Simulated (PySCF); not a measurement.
propyne (C3H4), singlet, at the geometry optimised at the base level. Base run: PBE0/6-31G*, frequencies in PySCF.

Here is a job for PySCF.
```python
from pyscf import gto, scf, dft
from pyscf.hessian import thermo

mol = gto.M(
    atom='''
C    -0.00185639   -0.00189428    0.21637127
C    -0.01221132   -0.01246052    1.42328493
C     0.01062397    0.01084079   -1.23827295
H    -0.02136287   -0.02179884    2.48993988
H    -0.01065895    1.03640346   -1.62400978
H     0.91151435   -0.47546421   -1.62933389
H    -0.85883012   -0.51805633   -1.64489574
''',
    basis='6-31g*',
    verbose=3,
)

mf = dft.RKS(mol)
mf.xc = 'pbe0'
mf.kernel()
hess = mf.Hessian().kernel()
freq = thermo.harmonic_analysis(mf.mol, hess)
print('frequencies / cm-1', freq['freq_wavenumber'].round(1))
th = thermo.thermo(mf, freq['freq_au'], 298.15, 101325)
thermo.dump_thermo(mf.mol, th)
```

Variants of this job, named by their change:

```json
[
 {"change": "base", "lowest frequency (cm⁻¹, imaginary negative)": "348", "highest frequency (cm⁻¹)": "3514", "ZPE (kcal/mol)": "35.20", "G - E (kcal/mol)": "20.66", "S (cal/mol/K)": "59.1", "symmetry number": "3"},
 {"change": "geometry = optimised, then displaced by 0.05 Å", "lowest frequency (cm⁻¹, imaginary negative)": "-514", "highest frequency (cm⁻¹)": "4359", "ZPE (kcal/mol)": "34.86", "G - E (kcal/mol)": "19.94", "S (cal/mol/K)": "58.6", "symmetry number": "1"},
 {"change": "basis, same geometry = cc-pVDZ", "lowest frequency (cm⁻¹, imaginary negative)": "(withheld)", "highest frequency (cm⁻¹)": "(withheld)", "ZPE (kcal/mol)": "(withheld)", "G - E (kcal/mol)": "(withheld)", "S (cal/mol/K)": "(withheld)", "symmetry number": "3"},
 {"change": "geometry = the start, not optimised at this level", "lowest frequency (cm⁻¹, imaginary negative)": "281", "highest frequency (cm⁻¹)": "3694", "ZPE (kcal/mol)": "35.09", "G - E (kcal/mol)": "19.72", "S (cal/mol/K)": "62.7", "symmetry number": "1"},
 {"change": "basis, same geometry = STO-3G", "lowest frequency (cm⁻¹, imaginary negative)": "360", "highest frequency (cm⁻¹)": "3823", "ZPE (kcal/mol)": "38.71", "G - E (kcal/mol)": "24.20", "S (cal/mol/K)": "58.7", "symmetry number": "3"},
 {"change": "rotations projected out = off", "lowest frequency (cm⁻¹, imaginary negative)": "-7", "highest frequency (cm⁻¹)": "3514", "ZPE (kcal/mol)": "35.21", "G - E (kcal/mol)": "18.66", "S (cal/mol/K)": "67.8", "symmetry number": "3"},
 {"change": "grids.level = 1", "lowest frequency (cm⁻¹, imaginary negative)": "337", "highest frequency (cm⁻¹)": "3514", "ZPE (kcal/mol)": "35.15", "G - E (kcal/mol)": "20.60", "S (cal/mol/K)": "59.2", "symmetry number": "3"},
 {"change": "grids.level = 5", "lowest frequency (cm⁻¹, imaginary negative)": "348", "highest frequency (cm⁻¹)": "3514", "ZPE (kcal/mol)": "35.20", "G - E (kcal/mol)": "20.66", "S (cal/mol/K)": "59.1", "symmetry number": "3"},
 {"change": "isotope = D at atom 4", "lowest frequency (cm⁻¹, imaginary negative)": "338", "highest frequency (cm⁻¹)": "3142", "ZPE (kcal/mol)": "33.43", "G - E (kcal/mol)": "-", "S (cal/mol/K)": "-", "symmetry number": "-"}
]
```

Task: Fill in the missing entries.

Result: 
- basis, same geometry = cc-pVDZ, lowest frequency (cm⁻¹, imaginary negative): 322
- basis, same geometry = cc-pVDZ, highest frequency (cm⁻¹): 3558
- basis, same geometry = cc-pVDZ, ZPE (kcal/mol): 35.02
- basis, same geometry = cc-pVDZ, G - E (kcal/mol): 20.44
- basis, same geometry = cc-pVDZ, S (cal/mol/K): 59.4

Harmonic values, unscaled, for an ideal gas; the base geometry was optimised at the base level, and rows that don't name a geometry use it.
